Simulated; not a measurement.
Program: an electronic-structure code.

input.yaml

```yaml
accuracy: low
crystal:
  lattice:
    - [7.125623, 0.0, 0.0]
    - [0.0, 7.125623, 0.0]
    - [0.0, 0.0, 7.125623]
  atoms:
    - { symbol: C, position: [0.6630113, -0.0161438, 0.15563894] }
    - { symbol: O, position: [0.70938126, 0.0123167, 0.34732941] }
    - { symbol: H, position: [0.51941664, -0.0442879, 0.1251376] }
    - { symbol: H, position: [0.8416134, 0.04307856, 0.3202107] }
    - { symbol: H, position: [0.73553489, 0.10364698, 0.06428259] }
    - { symbol: H, position: [0.74756698, -0.14368123, 0.107043] }
    - { symbol: C, position: [0.72610731, 0.56087762, 0.81160679] }
    - { symbol: O, position: [0.74625226, 0.70280787, 0.68418019] }
    - { symbol: H, position: [0.79322502, 0.41741168, 0.75263251] }
    - { symbol: H, position: [0.64741462, 0.8165088, 0.6805297] }
    - { symbol: H, position: [0.76332901, 0.62018596, 0.95007836] }
    - { symbol: H, position: [0.57082769, 0.49913657, 0.82081498] }
    - { symbol: C, position: [0.28194752, 0.55110309, 1.02652801] }
    - { symbol: O, position: [0.33934465, 0.35140414, 1.00992834] }
    - { symbol: H, position: [0.34831028, 0.63520264, 0.90683477] }
    - { symbol: H, position: [0.47258402, 0.33079222, 0.97688284] }
    - { symbol: H, position: [0.13541792, 0.52538658, 0.97742833] }
    - { symbol: H, position: [0.28295622, 0.61828663, 1.17520662] }
    - { symbol: C, position: [0.15504775, 0.7948645, 0.51224467] }
    - { symbol: O, position: [0.06204117, 0.93993118, 0.62648284] }
    - { symbol: H, position: [0.25901031, 0.87545159, 0.43947185] }
    - { symbol: H, position: [-0.03676644, 0.87826503, 0.68512873] }
    - { symbol: H, position: [0.21177484, 0.67984271, 0.59843684] }
    - { symbol: H, position: [0.06978204, 0.73790769, 0.38877493] }
    - { symbol: C, position: [0.06270582, 0.30036822, 0.46441614] }
    - { symbol: O, position: [0.08206401, 0.18095388, 0.287751] }
    - { symbol: H, position: [0.00284886, 0.4557952, 0.42600664] }
    - { symbol: H, position: [0.15226622, 0.26313522, 0.20416364] }
    - { symbol: H, position: [-0.0418844, 0.22188758, 0.55374699] }
    - { symbol: H, position: [0.20819327, 0.29083493, 0.55529379] }
    - { symbol: C, position: [0.530097, 1.14522791, 0.69211053] }
    - { symbol: O, position: [0.50053389, 0.96322254, 0.74668107] }
    - { symbol: H, position: [0.40823724, 1.22800778, 0.74562859] }
    - { symbol: H, position: [0.35697633, 0.96128249, 0.76324243] }
    - { symbol: H, position: [0.66230709, 1.21476457, 0.75067941] }
    - { symbol: H, position: [0.52819993, 1.19229209, 0.5419897] }
basis:
  ecutwfc: 420.0
kpoints:
  mp_grid: { grid: [1, 1, 1] }
hamiltonian:
  xc: lda
scf:
  occupations: { method: fermi_dirac, width: 0.05 }
  lower_state_search: "off"
  max_iter: 60
md:
  timestep: 50.0
  n_steps: 25
  ensemble: nvt_nose_hoover
  temperature: 700.0
  initial_velocities: maxwell_boltzmann
  seed: 390127
  nose_hoover: { tau: 50.0, chain_length: 3 }
```

Run as:

```bash
$ dft run input.yaml --threads 1 --pin off --max-ram 3072MiB --backend cpu --events-out ev --progress --plain --runs-dir out
```

**Question.** Is this a sound run?

**Answer.** The time step is many times too long. The program accepted the input, but its numbers aren't properties of this system. The calculation hadn't finished when its time ran out.

```
md step     0: t =     0.00 fs  T =   700.0 K  F+E_penalty+E_count = -5160.66093417 eV  E_kin = 3.166870 eV  conserved = -5157.49406419 eV  (9 SCF iters)
md step     1: t =    50.00 fs  T =     0.1 K  F+E_penalty+E_count = -4975.62821666 eV  E_kin = 0.000544 eV  conserved = 2158129.49956886 eV  (24 SCF iters)
```

The LDA dynamics run behind this (36 atoms in its input) was stopped at its time limit after 4.2 min of wall time on one thread of Arm Neoverse V1, with a peak memory of 0.35 GiB. The host was shared, so the time is rough. The program was a development build.
